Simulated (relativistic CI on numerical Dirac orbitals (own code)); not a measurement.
**Inner-shell lines of Te²⁸⁺**

Method of calculation: Dirac-Coulomb-Breit CI, orbitals from a KLI potential per configuration, model QED (radiative potential, 1s self-energy scaled to tabulated hydrogen-like ionisation energies), unscaled Slater integrals (own radial code, finite nucleus).

Configurations in the expansion (outside the closed core 1s2 2s2 3s2 3p6): 2p6.3d6, 2p5.3d7, 2p5.3d6.4s. Levels of other configurations are missing.

The table holds the strongest lines. The upper levels have an inner-shell vacancy. Auger decay, open to those above the ionisation limit, is not computed, and radiative decays to configurations outside the model are missing too. Absolute energies can be off by a few tenths of a per cent, so close lines can change order. LS names give the leading component, which can be well under half, for lower levels too. Brackets number the levels in order of energy.

| E (eV) | Upper | Lower | A (s⁻¹) | gA (s⁻¹) |
| --- | --- | --- | --- | --- |
| 3859.0 | 2p5.3d7 5F°_5 [36] | 2p6.3d6 5D_4 [1] | 9.93e+13 | 1.09e+15 |
| 3864.3 | 2p5.3d7 3H°_5 [55] | 2p6.3d6 3G_5 [8] | 1.01e+14 | 1.11e+15 |
| 3864.5 | 2p5.3d7 1I°_6 [75] | 2p6.3d6 1I_6 [19] | 1.07e+14 | 1.40e+15 |
| 3869.6 | 2p5.3d7 3F°_4 [58] | 2p6.3d6 3H_4 [6] | 2.33e+14 | 2.10e+15 |
| 3870.1 | 2p5.3d7 3H°_6 [64] | 2p6.3d6 3H_6 [7] | 2.49e+14 | 3.24e+15 |
| 3870.6 | 2p5.3d7 5F°_4 [42] | 2p6.3d6 5D_4 [1] | 1.36e+14 | 1.23e+15 |
| 3871.4 | 2p5.3d7 3G°_5 [82] | 2p6.3d6 3H_5 [17] | 1.03e+14 | 1.13e+15 |
| 3871.7 | 2p5.3d7 3F°_3 [70] | 2p6.3d6 3F_3 [10] | 1.32e+14 | 9.27e+14 |
| 3873.5 | 2p5.3d7 5D°_4 [46] | 2p6.3d6 5D_4 [1] | 1.19e+14 | 1.07e+15 |
| 3873.5 | 2p5.3d7 5D°_3 [56] | 2p6.3d6 5D_3 [3] | 1.67e+14 | 1.17e+15 |
| 3874.0 | 2p5.3d7 3D°_3 [101] | 2p6.3d6 3F_4 [27] | 2.94e+14 | 2.05e+15 |
| 3874.5 | 2p5.3d7 3G°_4 [86] | 2p6.3d6 3H_5 [17] | 1.64e+14 | 1.48e+15 |
| 3876.5 | 2p5.3d7 1F°_3 [105] | 2p6.3d6 1G_4 [29] | 3.25e+14 | 2.27e+15 |
| 3876.7 | 2p5.3d7 3P°_1 [57] | 2p6.3d6 5D_2 [2] | 3.12e+14 | 9.35e+14 |
| 3877.1 | 2p5.3d7 5P°_3 [51] | 2p6.3d6 5D_4 [1] | 3.27e+14 | 2.29e+15 |
| 3877.3 | 2p5.3d7 1F°_3 [97] | 2p6.3d6 1G_4 [24] | 2.20e+14 | 1.54e+15 |
| 3877.3 | 2p5.3d7 5D°_2 [62] | 2p6.3d6 5D_3 [3] | 2.27e+14 | 1.14e+15 |
| 3878.1 | 2p5.3d7 3G°_5 [72] | 2p6.3d6 3H_6 [7] | 3.06e+14 | 3.36e+15 |
| 3878.2 | 2p5.3d7 3D°_3 [89] | 2p6.3d6 3G_4 [14] | 1.53e+14 | 1.07e+15 |
| 3878.5 | 2p5.3d7 3D°_2 [93] | 2p6.3d6 3D_3 [18] | 2.28e+14 | 1.14e+15 |
| 3878.5 | 2p5.3d7 1H°_5 [95] | 2p6.3d6 1I_6 [19] | 3.79e+14 | 4.17e+15 |
| 3879.4 | 2p5.3d7 3G°_3 [83] | 2p6.3d6 3F_3 [10] | 1.37e+14 | 9.62e+14 |
| 3879.6 | 2p5.3d7 1G°_4 [92] | 2p6.3d6 3H_5 [17] | 1.26e+14 | 1.14e+15 |
| 3880.6 | 2p5.3d7 3F°_4 [76] | 2p6.3d6 3G_5 [8] | 2.38e+14 | 2.14e+15 |
| 3881.3 | 2p5.3d7 3G°_4 [79] | 2p6.3d6 3G_5 [8] | 1.47e+14 | 1.33e+15 |
| 3882.4 | 2p5.3d7 3D°_3 [74] | 2p6.3d6 3H_4 [6] | 2.56e+14 | 1.79e+15 |
| 4120.4 | 2p5.3d7 3F°_4 [110] | 2p6.3d6 3H_5 [17] | 1.08e+14 | 9.71e+14 |
| 4126.0 | 2p5.3d7 3F°_3 [114] | 2p6.3d6 3G_4 [14] | 1.40e+14 | 9.77e+14 |
| 4127.3 | 2p5.3d7 3I°_6 [121] | 2p6.3d6 1I_6 [19] | 1.37e+14 | 1.78e+15 |
| 4128.0 | 2p5.3d7 3G°_5 [108] | 2p6.3d6 3H_6 [7] | 1.98e+14 | 2.18e+15 |
| 4129.2 | 2p5.3d7 1G°_4 [138] | 2p6.3d6 1G_4 [29] | 1.63e+14 | 1.46e+15 |
| 4131.4 | 2p5.3d7 3D°_3 [139] | 2p6.3d6 1G_4 [29] | 1.56e+14 | 1.09e+15 |
| 4133.7 | 2p5.3d7 5D°_4 [107] | 2p6.3d6 5D_3 [3] | 1.13e+14 | 1.02e+15 |
| 4136.0 | 2p5.3d7 3G°_3 [134] | 2p6.3d6 1G_4 [24] | 1.80e+14 | 1.26e+15 |
| 4138.0 | 2p5.3d7 3G°_5 [131] | 2p6.3d6 1I_6 [19] | 2.23e+14 | 2.45e+15 |

Time and hardware: the run behind this needed 0.74 s of wall time on one thread (processor not recorded).
